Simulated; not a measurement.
Start from `[CH3][Sb]([CH3])[CH3]` and change one atom or group to get `[CH3][Sb]([CH3])[OH]`.

PBE0-D4/def2-TZVP geometries, multiplicity 1. Each molecule was computed in one conformer, which needn't be the lowest.

Elements past krypton have def2 core potentials.  Spin–orbit coupling is left out; it splits and shifts lone-pair levels of the heavy atoms by tenths of an eV.

```
                                        property  `[CH3][Sb]([CH3])[CH3]`
         HOMO–LUMO gap (ωB97M-V/def2-TZVPP) / eV                    10.26
size of the dipole moment (B3LYP/def2-TZVPP) / D                     0.52
           LUMO energy (ωB97M-V/def2-TZVPP) / eV                     1.76
               LUMO energy (PBE/def2-TZVPP) / eV                    -0.44
           HOMO energy (ωB97M-V/def2-TZVPP) / eV                    -8.50
              LUMO energy (PBE0/def2-TZVPP) / eV                     0.29
```

(1) Give the same properties after the change, and the shifts. (An estimate is asked.)

## Answers

(1) Computed: 
```json
{"property": "HOMO–LUMO gap (ωB97M-V/def2-TZVPP) / eV", "`[CH3][Sb]([CH3])[OH]`": "9.91", "shift": "-0.35"}
{"property": "size of the dipole moment (B3LYP/def2-TZVPP) / D", "`[CH3][Sb]([CH3])[OH]`": "1.34", "shift": "0.82"}
{"property": "LUMO energy (ωB97M-V/def2-TZVPP) / eV", "`[CH3][Sb]([CH3])[OH]`": "1.11", "shift": "-0.65"}
{"property": "LUMO energy (PBE/def2-TZVPP) / eV", "`[CH3][Sb]([CH3])[OH]`": "-1.31", "shift": "-0.87"}
{"property": "HOMO energy (ωB97M-V/def2-TZVPP) / eV", "`[CH3][Sb]([CH3])[OH]`": "-8.80", "shift": "-0.30"}
{"property": "LUMO energy (PBE0/def2-TZVPP) / eV", "`[CH3][Sb]([CH3])[OH]`": "-0.53", "shift": "-0.82"}
```

With PBE0 the HOMO falls by 0.29 eV and the LUMO falls by 0.82 eV, so the gap narrows by about 0.53 eV. PBE moves the HOMO by -0.22 eV and ωB97M-V by -0.30 eV. Dipoles are sizes alone; their direction can turn.

Positive LUMOs are unbound, so they and the gaps depend on the basis.

B3LYP here is the variant with VWN-RPA as its local correlation; programs differ in this.

Wall-clock times of runs on species here (11 to 13 atoms): PBE0-D4/def2-TZVPP single point (2 runs), 2.1 to 2.3 s each; B97M-V/def2-TZVPP single point, 5.5 s; wB97M-V/def2-TZVPP single point (2 runs), 7.5 to 9 s each; PBE0-D4/def2-TZVP relaxation (2 runs), 14 to 21 s each; PBE0-D4/def2-TZVP vibrational analysis, 2.3 min. They ran on 4 threads of Arm Neoverse V2 or Intel Xeon Platinum 8488C. The hosts were shared, and the program was a development build.
